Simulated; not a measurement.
Results of a calculation; reference values are marked as such.
Effect of the nuclear size on neutral bohrium, [Rn] 5f14 6d5 7s2. Code: a radial shooting solver on a logarithmic mesh with Libxc functionals. Model: Dirac Kohn-Sham, LDA (Slater exchange, Perdew-Wang correlation), spin-unpolarised, spherical densities, finite nucleus; open shells are shared between the two j in proportion to 2j + 1; Fermi nuclear charge, rms radius 5.97 fm. The rms radius is varied about that value; shifts are against it.

rms radius (fm)	total energy shift (eV)	density at nucleus (e/bohr^3)	1s1/2 shift (meV)	2s1/2 shift (meV)	6s1/2 shift (meV)	6p1/2 shift (meV)	7s1/2 shift (meV)	6d5/2 shift (meV)	7p1/2 (empty) shift (meV)
5.149	-416	2.523e+07	-152000	-30500	-129	-10.2	-11.5	5.29	1.13
5.5492	-216	2.373e+07	-78800	-15800	-66.9	-5.30	-5.93	2.74	0.584
5.9733	0	2.234e+07	0.000	0.000	0.000	0.000	0.000	0.000	0.000
6.2421	138	2.154e+07	50500	10100	42.8	3.41	3.79	-1.76	-0.374
6.8573	458	1.994e+07	168000	33500	142	11.4	12.6	-5.83	-1.24

Slopes of the eigenvalues against <r^2> in GHz/fm^2, as finite differences over the two radii next to the reference (eigenvalue slopes, not the field-shift constants of lines): 1s1/2 3830000, 2s1/2 766000, 6s1/2 3250, 6p1/2 258, 7s1/2 288, 6d5/2 -133, 7p1/2 (empty) -28.3.

Cost: 5 timed runs behind this took 0.32 to 0.34 s of wall time each (median 0.32 s), on one thread (processor not recorded).
